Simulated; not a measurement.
`C[O][Al]([NH2])[SiH3]` + `OCBF` → `C[O][AlH][NH2]` + `OC([SiH3])BF`  (redistribution)

Gas-phase electronic energies from the program, PBE0-D4/def2-TZVP geometries. CCSD(T)/CBS is the MP2 limit (def2-TZVPP, def2-QZVPP) plus CCSD(T) − MP2 in def2-TZVPP, frozen cores. This one scheme is used for every species. Functionals use def2-TZVPP. One conformer a species, not always the lowest.

```json
{"level": "PBE-D4", "ΔE (kJ/mol)": "27.0", "difference from CCSD(T)/CBS": "7.4"}
{"level": "r2SCAN-D4", "ΔE (kJ/mol)": "20.6", "difference from CCSD(T)/CBS": "1.0"}
{"level": "PBE0-D4", "ΔE (kJ/mol)": "27.1", "difference from CCSD(T)/CBS": "7.5"}
{"level": "ωB97X-V", "ΔE (kJ/mol)": "19.6", "difference from CCSD(T)/CBS": "0.0"}
{"level": "ωB97M-V", "ΔE (kJ/mol)": "12.4", "difference from CCSD(T)/CBS": "-7.2"}
{"level": "B2PLYP", "ΔE (kJ/mol)": "18.1", "difference from CCSD(T)/CBS": "-1.5"}
{"level": "PBE", "ΔE (kJ/mol)": "28.4", "difference from CCSD(T)/CBS": "8.8"}
{"level": "r2SCAN", "ΔE (kJ/mol)": "20.7", "difference from CCSD(T)/CBS": "1.1"}
{"level": "PBE0", "ΔE (kJ/mol)": "28.0", "difference from CCSD(T)/CBS": "8.4"}
{"level": "HF/def2-TZVPP", "ΔE (kJ/mol)": "19.6", "difference from CCSD(T)/CBS": "0.0"}
{"level": "MP2/def2-TZVPP", "ΔE (kJ/mol)": "12.2", "difference from CCSD(T)/CBS": "-7.4"}
{"level": "SCS-MP2/def2-TZVPP", "ΔE (kJ/mol)": "12.9", "difference from CCSD(T)/CBS": "-6.7"}
{"level": "CCSD(T)/def2-TZVPP", "ΔE (kJ/mol)": "19.8", "difference from CCSD(T)/CBS": "0.2"}
{"level": "MP2/def2-QZVPP", "ΔE (kJ/mol)": "11.8", "difference from CCSD(T)/CBS": "-7.8"}
{"level": "SCS-MP2/def2-QZVPP", "ΔE (kJ/mol)": "12.6", "difference from CCSD(T)/CBS": "-7.0"}
{"level": "HF/CBS(def2)", "ΔE (kJ/mol)": "18.8", "difference from CCSD(T)/CBS": "-0.8"}
{"level": "CCSD(T)/CBS", "ΔE (kJ/mol)": "19.6", "difference from CCSD(T)/CBS": "0"}
```

Largest T1 diagnostic among the species: 0.013.

CCSD(T)/CBS has its own doubt, a few kJ/mol and more with outer-core shells, so smaller differences from it don't rank the levels.

Wall-clock times of runs on species here (8 to 13 atoms): PBE-D4/def2-TZVPP single point (4 runs), 1.5 to 7 s each on 2 to 4 threads; wB97X-V/def2-TZVPP single point (4 runs), 4 to 15 s each on 2 to 4 threads; CCSD(T)/def2-QZVPP single point (2 runs), 6.5 to 30 s each on one NVIDIA H100 GPU, with 2 threads; CCSD(T)/def2-TZVPP single point (4 runs), 1.6 s to 4.2 min each on 2 to 4 threads, plus one NVIDIA H100 GPU for 2 of the runs. They ran on AMD EPYC 7R13 or Arm Neoverse V1 (where recorded). Some hosts and some GPUs were shared, so the times are rough. The program was a development build.
